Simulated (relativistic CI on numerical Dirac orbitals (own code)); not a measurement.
# Forbidden lines of No XCIII

Computed by Dirac-Coulomb-Breit CI, orbitals from a KLI potential per configuration, model QED, unscaled Slater integrals (own radial code, finite nucleus).

CI space (outside the closed core 1s2): 2s²2p⁶, 2s²2p⁵3s, 2s²2p⁵3p, 2s²2p⁵3d, 2s2p⁶3s, 2s2p⁶3p, 2s²2p⁵4s, 2s2p⁶3d, 2s²2p⁵4p, 2s²2p⁵4d, 2s²2p⁵4f, 2s²2p⁴3s², 2s²2p⁴3s3p, 2s²2p⁴3s3d, 2s²2p⁴3p², 2s²2p⁴3p3d. Levels of other configurations are missing.

```csv
λ vac (Å),Lower,Upper,Type,A (s⁻¹),E lower (eV),E upper (eV)
0.4023,2s²2p⁶ ¹S0 [1],2s²2p⁵4f ³F2 [73],E2,3.33e+13,0.0,30816.0
0.4064,2s²2p⁶ ¹S0 [1],2s²2p⁵4p ³D2 [66],E2,4.66e+12,0.0,30508.0
0.4810,2s²2p⁶ ¹S0 [1],2s2p⁶3d ¹D2 [61],E2,1.13e+14,0.0,25774.7
0.4885,2s²2p⁶ ¹S0 [1],2s2p⁶3d ³D2 [59],E2,6.61e+13,0.0,25382.8
0.4972,2s²2p⁶ ¹S0 [1],2s²2p⁵3d ³P°2 [54],M2,8.13e+11,0.0,24934.5
0.5101,2s²2p⁶ ¹S0 [1],2s²2p⁵3p ³P1 [51],M1,1.29e+12,0.0,24305.3
0.5101,2s²2p⁶ ¹S0 [1],2s²2p⁵3p ³D2 [50],E2,3.34e+12,0.0,24303.8
0.5108,2s²2p⁶ ¹S0 [1],2s²2p⁵4f ¹D2 [47],E2,6.74e+13,0.0,24270.5
0.5530,2s²2p⁶ ¹S0 [1],2s²2p⁵3p ³D1 [20],M1,7.04e+10,0.0,22419.7
0.6766,2s²2p⁶ ¹S0 [1],2s²2p⁵3d ¹D°2 [15],M2,1.88e+12,0.0,18323.9
0.7000,2s²2p⁶ ¹S0 [1],2s²2p⁵3p ³P2 [8],E2,7.01e+12,0.0,17710.9
0.7773,2s²2p⁵3s ³P°2 [2],2s²2p⁴3s3p ³D°3 [79],E2,9.64e+12,15572.7,31523.8
0.7833,2s²2p⁶ ¹S0 [1],2s²2p⁵3p ³P1 [5],M1,1.08e+12,0.0,15829.3
0.7833,2s²2p⁶ ¹S0 [1],2s²2p⁵3p ³D2 [4],E2,6.29e+12,0.0,15828.4
0.7962,2s²2p⁶ ¹S0 [1],2s²2p⁵3s ³P°2 [2],M2,8.80e+10,0.0,15572.7
1.8551,2s²2p⁵3p ³P1 [5],2s²2p⁵3p ³P0 [21],M1,2.35e+12,15829.3,22512.9
1.8709,2s²2p⁵3d ³F°4 [14],2s²2p⁵3d ³F°3 [55],M1,1.50e+12,18310.7,24937.6
1.8743,2s²2p⁵3p ³D3 [6],2s²2p⁵3p ³D2 [50],M1,1.60e+12,17688.9,24303.8
1.8746,2s²2p⁵3d ¹D°2 [15],2s²2p⁵3d ³F°3 [55],M1,1.84e+11,18323.9,24937.6
1.8750,2s²2p⁵3d ³F°3 [11],2s²2p⁵3d ³F°2 [52],M1,1.63e+12,17938.0,24550.3
1.8755,2s²2p⁵3d ¹D°2 [15],2s²2p⁵3d ³P°2 [54],M1,9.01e+11,18323.9,24934.5
1.8764,2s²2p⁵3s ³P°2 [2],2s²2p⁵3s ³P°0 [18],E2,9.10e+10,15572.7,22180.2
1.8787,2s²2p⁵3d ³D°3 [16],2s²2p⁵3d ³F°3 [55],M1,6.45e+11,18338.2,24937.6
1.8796,2s²2p⁵3d ³D°3 [16],2s²2p⁵3d ³P°2 [54],M1,7.18e+11,18338.2,24934.5
1.8804,2s²2p⁵3s ¹P°1 [3],2s²2p⁵3s ³P°0 [18],M1,2.32e+12,15586.9,22180.2
1.8810,2s²2p⁵3p ³D2 [4],2s²2p⁵3p ³D1 [20],M1,1.93e+12,15828.4,22419.7
1.8813,2s²2p⁵3p ³P1 [5],2s²2p⁵3p ³D1 [20],M1,3.84e+11,15829.3,22419.7
1.8909,2s²2p⁵3d ¹P°1 [17],2s²2p⁵3d ³P°2 [54],M1,6.84e+11,18377.4,24934.5
4.5283,2s²2p⁵3s ³P°2 [2],2s²2p⁵3d ³F°4 [14],E2,2.31e+10,15572.7,18310.7
```

Terms are leading LS components. Brackets give the number of a level in order of energy, since labels repeat. The list gives strong lines, with weight on those to low levels, among the lowest 83 of 387 levels, so that lines to higher ones, which can be the strongest, are missing. Levels whose partners in the same complex of configurations lie outside the list can be far off, and so can their lines. Rates are taken at the computed energies, electric ones in the length gauge.

At this charge energies of transitions that change n are usually good to better than 1 %, and those within a shell (Δn = 0) to a few per cent.

LS names give the leading component of a level, which can be under half, so a name can repeat, a term be missing and a line seem to break the LS rules.

Run time: the run behind this took 1.4 s (wall time) on one thread (processor not recorded).
